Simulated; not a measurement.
Program: an electronic-structure code. Geometries: PBE0-D4/def2-TZVP. ΔE: electronic, gas phase. CCSD(T)/CBS adds triple-zeta CCSD(T) − MP2 to the extrapolated MP2 energy (def2 sets, frozen cores). DFT in def2-TZVPP. HSE06 is defined as in plane-wave codes. For V outer-core shells are correlated without core-valence functions, which leaves a few kJ/mol of doubt a bond. Scalar relativity is left out up to krypton. One conformer a species, not always the lowest.

Reaction (substitution at a C–O bond): `C[O][V](=[O])([OH])[OH]` + `N[Si](Cl)(Cl)Cl` → `CN[Si](Cl)(Cl)Cl` + `[O]=[V]([OH])([OH])[OH]`

`C[O][V](=[O])([OH])[OH]`:

```xyz
11

C    -0.999   -0.176   -1.680
O    -0.787   -0.089   -0.296
V     0.616    0.112    0.716
O     1.897    0.060   -0.168
O     0.630   -1.182    1.924
O     0.587    1.705    1.503
H    -0.050   -0.221   -2.223
H    -1.563    0.699   -2.016
H    -1.582   -1.075   -1.896
H     1.407   -1.732    2.053
H    -0.157    1.899    2.083
```

`N[Si](Cl)(Cl)Cl`:

Z-matrix (Å, degrees):
```
Si
Cl 1 2.043
Cl 1 2.031 2 106.9
N 1 1.683 2 115.4 3 120.4
Cl 1 2.031 2 106.9 3 -119.2
H 4 1.007 1 120.8 2 75.8
H 4 1.007 1 120.8 2 -76.0
```

`CN[Si](Cl)(Cl)Cl`:

Cartesian coordinates in Å:
```
C -1.375 0.034 0.481
N -0.048 0.586 0.291
Si 1.205 -0.168 -0.537
Cl 1.808 -1.938 0.289
Cl 2.786 1.107 -0.547
Cl 0.631 -0.615 -2.439
H -2.126 0.826 0.459
H -1.472 -0.516 1.424
H -1.606 -0.655 -0.333
H 0.197 1.338 0.914
```

`[O]=[V]([OH])([OH])[OH]`:

Cartesian coordinates in Å:
```
O 0.205 -1.451 -0.572
V 0.002 -0.015 -0.006
O 1.512 0.888 -0.146
O -0.471 -0.116 1.691
O -1.263 0.803 -0.924
H 2.299 0.488 -0.525
H -0.569 -0.964 2.132
H -1.715 0.366 -1.650
```

(1) Is it downhill or uphill in electronic energy at CCSD(T)/CBS, and by how much? (An estimate is asked.)

(2) What do these levels give: LDA (SPW92), r2SCAN-D4, BHLYP-D4, r2SCAN, r2SCANh, r2SCAN0, HSE06, CCSD/def2-SVP, SCS-MP2/def2-TZVPP, HF/def2-QZVPP, MP2/def2-QZVPP, SCS-MP2/def2-QZVPP? (An estimate is asked.)

Largest T1 diagnostic among the species: 0.032, so the coupled-cluster value is less sure than usual.

Answers

(1) The calculation gave: Downhill: ΔE = -13.7 kJ/mol.

(2) Computed: LDA (SPW92) -13.3, r2SCAN-D4 -9.9, BHLYP-D4 -12.9, r2SCAN -9.2, r2SCANh -10.6, r2SCAN0 -12.5, HSE06 -12.9, CCSD/def2-SVP -7.8, SCS-MP2/def2-TZVPP -9.9, HF/def2-QZVPP -9.3, MP2/def2-QZVPP -11.2, SCS-MP2/def2-QZVPP -10.3 kJ/mol.

From r2SCAN to r2SCAN0 (25 % exact exchange), in def2-TZVPP and without D4, ΔE moves by −3.3 kJ/mol. At CCSD(T), def2-SVP lies +7.2 kJ/mol from the extrapolated value and def2-TZVPP +0.9 kJ/mol.

Wall times of runs on species here (7 to 11 atoms): BHLYP-D4/def2-TZVPP single point (4 runs), 2.4 to 3 s each on 3 to 8 threads, plus one NVIDIA H100 GPU for one of the runs; CCSD(T)/def2-SVP single point (4 runs), 2.3 to 8 s each on 3 to 8 threads, plus one NVIDIA H100 GPU for one of the runs; PBE0-D4/def2-TZVP relaxation (4 runs), 14 to 29 s each on 3 to 8 threads, plus one NVIDIA H100 GPU for one of the runs; CCSD(T)/def2-QZVPP single point, 3.7 min on one NVIDIA H100 GPU, with 3 threads. The processor was Arm Neoverse V2 (where recorded). Some hosts and some GPUs were shared, so the times are rough. The program was a development build.
